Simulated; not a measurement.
Q: No0.5+, 101.5 electrons, occupied as [Rn] 5f13.5 6d1 7s1 (fractional occupations, a model configuration). Method: Dirac Kohn-Sham, BLYP, spin-unpolarised, spherical densities, point nucleus; open shells are shared between the two j in proportion to 2j + 1; computed with a radial shooting solver on a logarithmic mesh with Libxc functionals. Some entries of the table are withheld. Estimate them.

| orbital | occ. | eigenvalue (hartree) | <r^2> (bohr^2) | <1/r> (bohr^-1) |
|---|---|---|---|---|
| 1s1/2 | 2 | -5513.004 | 0.0001915 | 151.4 |
| 2s1/2 | 2 | -1072.517 | 0.002774 | 39.23 |
| 2p1/2 | 2 | -1036.686 | 0.001864 | 39.00 |
| 2p3/2 | 4 | -797.7674 | 0.003020 | 25.71 |
| 3s1/2 | 2 | -279.2599 | 0.01808 | 14.02 |
| 3p1/2 | 2 | (1) | 0.01608 | 13.88 |
| 3p3/2 | 4 | (2) | 0.02210 | 10.34 |
| 3d3/2 | 4 | -182.4995 | 0.01636 | 10.24 |
| 3d5/2 | 6 | -171.8414 | 0.01792 | 9.622 |
| 4s1/2 | 2 | -75.25494 | 0.08223 | 5.998 |
| 4p1/2 | 2 | -67.81336 | 0.08105 | 5.870 |
| 4p3/2 | 4 | -52.32871 | 0.1064 | 4.662 |
| 4d3/2 | 4 | -40.95641 | 0.1031 | 4.491 |
| 4d5/2 | 6 | -38.24869 | 0.1107 | 4.271 |
| 4f5/2 | 6 | -23.26059 | 0.09903 | 4.038 |
| 4f7/2 | 8 | -22.49951 | 0.1025 | 3.955 |
| 5s1/2 | 2 | -17.53588 | 0.3326 | 2.730 |
| 5p1/2 | 2 | -14.44251 | 0.3535 | 2.611 |
| 5p3/2 | 4 | -10.35794 | 0.4652 | 2.144 |
| 5d3/2 | 4 | -5.92754 | 0.5569 | 1.925 |
| 5d5/2 | 6 | -5.32949 | 0.6024 | 1.835 |
| 6s1/2 | 2 | -2.52611 | 1.617 | 1.129 |
| 6p1/2 | 2 | (3) | 2.026 | (4) |
| 6p3/2 | 4 | (5) | 3.040 | (6) |
| 5f5/2 | 5.78571 | -0.45231 | 1.288 | 1.316 |
| 5f7/2 | 7.71429 | -0.36461 | 1.411 | 1.269 |
| 7s1/2 | 1 | -0.26847 | 13.75 | (7) |
| 6d3/2 | 0.4 | -0.14138 | 11.46 | 0.4322 |
| 6d5/2 | 0.6 | -0.12004 | 14.09 | 0.3898 |

A: 
(1) 3p1/2 eigenvalue (hartree): -263.1420
(2) 3p3/2 eigenvalue (hartree): -206.6067
(3) 6p1/2 eigenvalue (hartree): -1.60112
(4) 6p1/2 <1/r> (bohr^-1): 0.9990
(5) 6p3/2 eigenvalue (hartree): -0.98106
(6) 6p3/2 <1/r> (bohr^-1): 0.7889
(7) 7s1/2 <1/r> (bohr^-1): 0.3596

The calculation behind this took 0.22 s (wall time) on one thread (processor not recorded).
